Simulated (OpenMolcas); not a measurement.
V3+ with 6 ligands (cyanide (C-bound)) in octahedral coordination (Oh). A charge of +0.5 e stands 2.6 Å behind each ligand. Ligand basis ANO-RCC-VDZP.

| Item | Value |
| --- | --- |
| Program | OpenMolcas |
| Method | SS-CASPT2, IPEA 0.25 Eh, imaginary shift 0.1 Eh (closed shells correlated: 3s 3p and the ligand valence shells) |
| Basis | ANO-RCC-VDZP [5s4p2d1f] |
| Scalar Hamiltonian | DKH2, point nucleus |
| Active space | 2 electrons in 5 orbitals (3d) |
| State averaging | 2S+1 = 3 even, 10 roots; 2S+1 = 1 even, 15 roots |
| Spin-orbit coupling | RASSI with atomic mean-field integrals over the reference wave functions |

All ligands move together. At R = 1.92 Å the first state of the same spin is 42420 cm-1, and at R = 2.14 Å it is 23940 cm-1.

Question: A third run gives 32060 cm-1. What distance was it run at?

Answer: With a power law R^-n the two known points give n = -ln(23940 / 42420) / ln(2.14 / 1.92) = 5.27. Then R = 1.92 × (42420 / 32060)^(1/5.27) = 2.025 Å. The run was at 2.02 Å, so the estimate is off by +0.005 Å.

Roots that are degenerate in the reference are averaged as groups; the widest CASPT2 spread within a group is 800 cm-1 (the 3-fold group of multiplicity 3 near 32100 cm-1 above the lowest state of its run, R = 2.02). Shifts and gaps below about the spread of the groups concerned are not significant. Over all roots computed the reference weight is 0.54 to 0.56 in R = 1.92, 0.55 to 0.56 in R = 2.02, 0.56 to 0.57 in R = 2.14; a low but even weight reflects the number of correlated electrons. An orbital triplet at a regular site is open to Jahn-Teller coupling, which can distort the site and quench the lowest spin-orbit gaps and is left out. Ligand-to-metal charge-transfer states are missing. With cyanide B can be far above the real value. With no ligand orbital active B as a rule stays too high, so bands that hang on it stand too high and its fall with covalency is understated. With one d shell and no ligand orbital active, 10Dq can be off by a tenth or more. No π* orbital is active, which lowers the field, and the bond length is a model value, so 10Dq can be off either way by tens of per cent, and charge-transfer states below the high d-d states are missing. The least metal-like active orbital is 79 % on the metal (Löwdin) and no ligand orbital is active, so the numbers are rough (holds for R = 1.92). The least metal-like active orbital is 82 % on the metal (Löwdin) and no ligand orbital is active, so the numbers are rough (holds for R = 2.02). The least metal-like active orbital is 85 % on the metal (Löwdin) and no ligand orbital is active, so the numbers are rough (holds for R = 2.14). No measured value stands beside these numbers; the geometry is a model, was not optimised and need not be the one that this ion takes.

Timing: 3 timed runs behind this (inputs of 13 atoms) took 4.8 to 10 min of wall time each, on one thread of Arm Neoverse V1 or Intel Xeon Platinum 8488C (Sapphire Rapids). Launch command: `OMP_NUM_THREADS=1 MOLCAS_MEM=2457 MOLCAS_PROJECT=a pymolcas a.inp > a.log`. The hosts were shared with other jobs, which can slow a run.
